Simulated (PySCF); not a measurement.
The PySCF input:
```python
from pyscf import gto, scf

mol = gto.Mole()
mol.atom = '''
    Cl    1.93825069    1.04882747    0.02645322
    C     0.45458217    0.24089651    0.00614659
    C     0.46445102   -1.19249117   -0.00999275
    C    -0.76461497   -1.66688391   -0.02461017
    C    -2.01873151   -1.25018804   -0.02933668
    C    -1.96135740    0.16892572   -0.01285265
    C    -0.78457867    0.88006295    0.00404910
    H     1.38960991   -1.74343539   -0.00926089
    H    -2.94210276   -1.79994508   -0.04250556
    H    -2.92020087    0.67064053   -0.01439491
    H    -0.81607190    1.96074060    0.01603603
'''
mol.basis = 'sto-3g'
mol.charge = 1
mol.verbose = 5
mol.build()

mf = scf.RHF(mol)
mf.kernel()
```

Problem. What does this run give for the nuclear repulsion energy, Mulliken (on the basis functions themselves) charges in atom order, total energy, number of basis functions?

Solution. 
| Quantity | Result |
|---|---|
| nuclear repulsion energy | 308.4719 Eh |
| Mulliken (on the basis functions themselves) charges in atom order | Cl1 0.03, C2 0.08, C3 -0.06, C4 0.31, C5 -0.05, C6 0.00, C7 -0.02, H8 0.20, H9 0.20, H10 0.16, H11 0.15 |
| total energy | -680.9638 Eh |
| number of basis functions | 43 |
